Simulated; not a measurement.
Abridged output of a molecular run:

```
Functional definition: HF
1035 factors; integrals over basis functions are off by at most 1.4e-3 eV
mean field evaluation 1: about -11085.8838 eV, gradient 4.2e1 eV
mean field evaluation 2: about -11085.9678 eV, gradient 4.2e1 eV
mean field evaluation 4: about -11090.2037 eV, gradient 2.6e0 eV
mean field evaluation 8: about -11090.2381 eV, gradient 5.2e-4 eV
mean field -11090.23810649 eV, -407.5587331800 hartree, gradient 2.0e-6 eV, S^2 0.000000; 0 other end points of the search recorded, 0 dependent functions left out
8 core orbitals not correlated: weight in the atoms' cores, before any rotation towards them, 1.000 or more for the frozen orbitals, at most 0.000 for the correlated occupied ones
reference -11090.23810649 eV, -407.5587331800 hartree; 12, 12 occupied and 90, 90 virtual orbitals, 1035 factors
second order -14.01852964 eV of doubles, -0.00000000 eV of singles
cycle   1  -15.19038533 eV  change    -1.2e0 eV  update   7.8e-2
cycle   2  -15.59669192 eV  change   -4.1e-1 eV  update   2.3e-2
cycle   3  -15.64712112 eV  change   -5.0e-2 eV  update   8.2e-3
cycle   4  -15.64686899 eV  change    2.5e-4 eV  update   2.2e-3
cycle   5  -15.64628325 eV  change    5.9e-4 eV  update   6.7e-4
cycle   6  -15.64612138 eV  change    1.6e-4 eV  update   2.0e-4
cycle   7  -15.64607541 eV  change    4.6e-5 eV  update   5.5e-5
cycle   8  -15.64607151 eV  change    3.9e-6 eV  update   1.8e-5
perturbative correction -0.44360970 eV, -0.0163023557 hartree
Total energy: -11106.32778769 eV, -408.1500180583 hartree
```

Its atoms:

```xyz
13

C     1.123    0.843    1.113
Si   -0.029   -0.011   -0.012
C     0.628   -0.736   -1.550
C    -1.795   -0.123    0.422
H     1.616    1.665    0.579
H     1.921    0.155    1.415
H     0.631    1.237    2.003
H     1.132    0.041   -2.138
H    -0.143   -1.208   -2.159
H     1.399   -1.476   -1.304
H    -2.199    0.888    0.557
H    -1.897   -0.620    1.395
H    -2.388   -0.655   -0.322
```

(1) Which basis set was used?
A. cc-pV(D+d)Z
B. def2-TZVPP
C. def2-SVPD
D. cc-pV(T+d)Z

(2) Write the keys of the input that set method, charge and spin (a neutral closed shell needs none for the last two).

## Answers

(1) A. It gives 110 functions.

(2) 
```yaml
total_charge: 1
correlation: {method: ccsd_t}
```

Wall-clock times of runs on this molecule (13 atoms): CCSD(T)/cc-pV(T+d)Z single point, 7.5 s on one NVIDIA H100 GPU, with 2 threads; CCSD(T)/def2-SVP single point, 11 s on 2 threads; CCSD(T)/cc-pV(D+d)Z single point, 11 s on 2 threads; CCSD(T)/def2-TZVPP single point, 12 s on one NVIDIA H100 GPU, with 2 threads. The processor wasn't recorded. Some GPUs were shared, so the times are rough. The program was a development build.
